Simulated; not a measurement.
Born–Oppenheimer molecular dynamics of C$_{2}$H$_{10}$MgOSi (15 atoms, charge 0, multiplicity 1). It starts from a rough guess of a transition structure, not a stationary point.

Computed with an electronic-structure code, UKS PBE0-D4/STO-3G.

```json
{
 "ensemble": "NVE (velocity Verlet)",
 "time step": "0.5 fs",
 "steps asked": "150",
 "starting velocities drawn for": "300 K",
 "seed": "5617"
}
```

First frame:

```xyz
15
Properties=species:S:1:pos:R:3
Mg -1.055 -0.280 -0.581
O 1.358 -0.409 -0.658
C 2.738 -0.487 -0.780
C -3.001 -0.062 -1.373
H 0.892 -0.013 0.466
Si 0.029 0.543 2.033
H 3.200 0.504 -0.671
H 3.161 -1.160 -0.022
H 2.987 -0.880 -1.770
H -3.728 -0.274 -0.590
H -3.136 0.978 -1.674
H -3.242 -0.688 -2.230
H -0.806 1.768 2.142
H 1.246 0.900 2.788
H -0.643 -0.440 2.919
```

Q: How far do the bonds stretch over the last three quarters of this one trajectory? (Pairs bonded in most of those frames.)

A: 
```csv
bond,mean (Å),spread (Å),shortest,longest
Mg1–O2,1.975,0.147,1.73,2.25
Mg1–C4,1.961,0.074,1.83,2.14
Mg1–Si6,2.381,0.190,2.11,2.78
O2–C3,1.478,0.079,1.37,1.62
O2–H5,1.046,0.080,0.91,1.19
C3–H7,1.108,0.017,1.08,1.13
C3–H8,1.109,0.019,1.08,1.14
C3–H9,1.104,0.010,1.08,1.13
C4–H10,1.098,0.013,1.08,1.12
C4–H11,1.098,0.008,1.08,1.11
C4–H12,1.096,0.012,1.08,1.12
Si6–H13,1.454,0.026,1.41,1.50
Si6–H14,1.472,0.022,1.43,1.51
Si6–H15,1.450,0.023,1.41,1.49
```

Pairs bonded in part of these frames only: Mg1–H5 37 %, H5–Si6 15 %.

Mean temperature of the second half: 1406 K. The conserved energy stayed within 0.67 meV per atom of its start (net change -0.34 meV per atom), so the integration is sound. The kinetic energy rose, since the run started high on the potential surface and went downhill. A run of 0.075 ps of so small a system gives no equilibrium averages. The orbitals were unrestricted but ended closed-shell. Limits of this set-up: minimal basis.

Time of the run: 12 min on 1 thread of Arm Neoverse V2 (shared host), peak memory 0.16 GiB.
